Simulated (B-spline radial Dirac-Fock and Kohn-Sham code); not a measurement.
Electron momentum distribution of Pa⁸³⁺: Compton profiles

System: Pa⁸³⁺ in the configuration [He] 2s2 2p4.

These are calculated numbers from a radial B-spline solver; the model is the impulse approximation on Dirac-Fock orbitals of the configuration average with a finite nucleus. pz is in atomic units of momentum; subshell profiles are per electron, for a selection of subshells; open shells are spread over both j values by their weights.

```
 pz   J total  J 1s1/2   J 2s1/2   J 2p1/2   J 2p3/2
  0    0.1242  0.00754    0.0263    0.0127    0.0149
1.4    0.1239  0.00753    0.0261    0.0127    0.0149
1.6    0.1238  0.00753    0.0261    0.0127    0.0149
1.8    0.1237  0.00753    0.0260    0.0127    0.0149
  2    0.1236  0.00753    0.0260    0.0127    0.0149
2.5    0.1232  0.00752    0.0258    0.0127    0.0149
  3    0.1228  0.00752    0.0256    0.0127    0.0149
  4    0.1217  0.00750    0.0251    0.0127    0.0149
  5    0.1204  0.00748    0.0245    0.0127    0.0149
  7    0.1168  0.00743    0.0228    0.0126    0.0148
 10    0.1097  0.00733    0.0198    0.0125    0.0146
 15   0.09450  0.00708    0.0140    0.0120    0.0136
 20   0.07769  0.00676   0.00879    0.0110    0.0120
 30   0.04835  0.00595   0.00269   0.00795   0.00768
 40   0.02960  0.00503  0.000921   0.00500   0.00414
 60   0.01290  0.00332  0.000662   0.00168   0.00101
100  0.003776  0.00129  0.000341  0.000224  7.79e-05
```

J(0) = 0.1242. The 2s1/2 subshell gives the largest part, 42 %.

Mean momentum ⟨p⟩ by subshell (a.u.): 1s1/2 109, 2s1/2 39.9, 2p1/2 51.5, 2p3/2 42.0.
